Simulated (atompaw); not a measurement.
## beryllium (Be): PAW (atompaw) pseudisation with PBE, scalar-relativistic reference atom.

Input for atompaw 4.2.0.5:

```
Be 4
GGA-PBE scalarrelativistic loggrid 1500 logderivrange -2 5 176
2 2 0 0 0 0
2 1 0
0 0 0
c
v
v
1
3.00 2.45 2.70 1.90
y
0.05
n
y
0.9
n
bloechl gaussian
bessel
PWSCFOUT
UPFDX 0.0125d0 UPFXMIN -7.d0 UPFZMESH 4.d0
END
```

Command:

```bash
atompaw < Be.input > Be.log
```

Output (summary file):

```
Completed calculations for Be (AE)

 Exchange-correlation type: GGA, Perdew-Burke-Ernzerhof

 Radial integration grid is logarithmic
 r0 =   1.7861479E-03 h =   7.1445917E-03   n =      1500 rmax =   8.0000000E+01

 Scalar relativistic calculation

 AEatom converged in  21 iterations
   nz     =   4.00
   delta  =       1.317533705454E-18

 All Electron Orbital energies:
  n  l      occupancy      energy
  1  0      2.0000000E+00 -7.8065188E+00
  2  0      2.0000000E+00 -4.1230618E-01
  2  1      0.0000000E+00 -1.4834216E-01

 Total energy
   Total                    :      -29.26574374827557

 ---
 Completed calculations for Be (SC)

 Exchange-correlation type: GGA, Perdew-Burke-Ernzerhof

 Radial integration grid is logarithmic
 r0 =   1.7861479E-03 h =   7.1445917E-03   n =      1500 rmax =   8.0000000E+01

 Scalar relativistic calculation

 SCatom converged in   1 iterations
   nz     =   4.00
   delta  =       1.316815878857E-20

 Valence Electron Orbital energies:
  n  l      occupancy      energy
   2  0      2.0000000E+00 -4.1230618E-01
   2  1      0.0000000E+00 -1.4834216E-01

 Total energy
   Total                    :      -29.26574374827210
   Valence                  :       -6.54376980011488

 PAW parameters:
       lmax =            1
         rc =    3.0104459872666647
        irc =         1041
   rc_shape =    2.4643011626353388
    rc_vloc =    2.7043247246753355
    rc_core =    1.9050158824151420
   Vloc: truncated form - Vps(r)=A.sin(qr)/r for r<rc
   Projector type: Bloechl + Gram-Schmidt ortho.
   Gaussian compensation charge shape with gausstol =   1.0000E-04

 Number of basis functions     4
 No.   n  nodes  l      Energy         Cp coeff         Occ
  1    2    1    0   -0.4123062E+00 -0.1410409E+00  0.2000000E+01
  2  999    2    0    0.5000000E-01  0.7604358E+01  0.0000000E+00
  3    2    0    1   -0.1483422E+00  0.1835291E+01  0.0000000E+00
  4  999    1    1    0.9000000E+00  0.2579614E+01  0.0000000E+00

 Eigenvalues of overlap operator (in the basis of projectors):
    1        7.41223804E-03
    2        1.87566379E-01
    3        6.15594447E-01
    4        6.35525989E+00

 Orbital leakage outside PAW augmentation regions
   orb  is_core?  %out_of_sphere
   1 0    T           0.00
   2 0    F          30.47
   2 1    F          47.08

 Summary of PAW energies
   Total valence energy     :     -6.54377104594029
   Smooth energy            :      2.24715310756392
   One center               :     -8.79092415350420
   Smooth kinetic           :      0.69220146116442
   Vloc energy              :      0.74020427772359
   Smooth exch-corr         :     -0.90981169050916
   One-center xc            :     -4.52968365189435

  Detected negative values for pseudo core + nhat
    which may cause trouble
  Please try reducing rc_core and or adjusting compensation charge shape
```

The run took about 0.49 s on one core of a shared server CPU.
